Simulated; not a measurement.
Reaction (substitution at a C–N bond): `NC[SiH2]F` + H–F → `FC[SiH2]F` + NH₃

Calculated with an electronic-structure code (gas phase, PBE0-D4/def2-TZVP geometries, no zero-point term in ΔE). CBS: MP2 limit from def2 TZ/QZ plus the TZ coupled-cluster correction, frozen cores. This one scheme is used for every species. Functionals use def2-TZVPP. B3LYP here is the variant with VWN-RPA as its local correlation; programs differ in this. HSE06 is defined as in plane-wave codes. Each species was taken in one conformer, which may not be the lowest.

```
             level  ΔE (kJ/mol)  difference from CCSD(T)/CBS
       LDA (SPW92)         26.1                         -1.6
            PBE-D4         19.1                         -8.6
         revPBE-D4         22.0                         -5.7
         r2SCAN-D4         15.8                        -11.9
            B97M-V         11.6                        -16.1
           PBE0-D4         23.6                         -4.1
          B3LYP-D4         15.5                        -12.2
        r2SCANh-D4         18.1                         -9.6
        r2SCAN0-D4         21.3                         -6.4
          HSE06-D4         23.5                         -4.2
          BHLYP-D4         17.5                        -10.2
      CAM-B3LYP-D4         15.3                        -12.4
           ωB97X-V         17.6                        -10.1
           ωB97M-V         19.3                         -8.4
            B2PLYP         17.4                        -10.3
          PBE-QIDH         28.0                          0.3
            revPBE         12.0                        -15.7
              BLYP          4.6                        -23.1
            r2SCAN         14.9                        -12.8
             B3LYP         10.1                        -17.6
           r2SCANh         17.2                        -10.5
           r2SCAN0         20.3                         -7.4
             HSE06         20.8                         -6.9
             BHLYP         13.5                        -14.2
         CAM-B3LYP         12.4                        -15.3
RPA@PBE/def2-TZVPP         20.4                         -7.3
       HF/def2-SVP         14.9                        -12.8
      MP2/def2-SVP         33.4                          5.7
     CCSD/def2-SVP         26.1                         -1.6
  CCSD(T)/def2-SVP         26.7                         -1.0
     HF/def2-TZVPP          9.5                        -18.2
    MP2/def2-TZVPP         33.3                          5.6
SCS-MP2/def2-TZVPP         25.9                         -1.8
   CCSD/def2-TZVPP         24.2                         -3.5
CCSD(T)/def2-TZVPP         25.5                         -2.2
     HF/def2-QZVPP          9.3                        -18.4
    MP2/def2-QZVPP         34.6                          6.9
SCS-MP2/def2-QZVPP         27.3                         -0.4
      HF/CBS(def2)          9.3                        -18.4
     MP2/CBS(def2)         35.6                          7.9
       CCSD(T)/CBS         27.7                            0
```

Largest T1 diagnostic among the species: 0.011.

The D4 term adds +5.4 kJ/mol with B3LYP and +2.9 kJ/mol with PBE0; it sums over pairs of atoms, weighted by their polarisabilities, and B3LYP, whose exchange is more repulsive, gets the larger term. From r2SCAN to r2SCAN0 (25 % exact exchange), in def2-TZVPP and without D4, ΔE moves by +5.4 kJ/mol. Leaving LDA and LC-ωPBE aside and taking each functional with its dispersion term where it has one, the values spread over 16.4 kJ/mol, from B97M-V to PBE-QIDH. LDA lies +10.3 kJ/mol from PBE without D4.

CCSD(T)/CBS has its own doubt, a few kJ/mol and more with outer-core shells, so smaller differences from it don't rank the levels.

Wall times of runs on species here (2 to 10 atoms): revPBE-D4/def2-TZVPP single point (4 runs), 0.15 to 2.5 s each; BHLYP-D4/def2-TZVPP single point (4 runs), 0.2 to 3.9 s each; LC-wPBE/def2-TZVPP single point (3 runs), 0.75 to 3.4 s each; wB97X-V/def2-TZVPP single point (4 runs), 0.4 to 11 s each; wB97M-V/def2-TZVPP single point (4 runs), 0.55 to 15 s each; PBE0-D4/def2-TZVP vibrational analysis (4 runs), 1.2 s to 2.5 min each. They ran on 2 threads of AMD EPYC 7R13 or Arm Neoverse V1 (where recorded). Some hosts were shared with other jobs. The program was a development build.
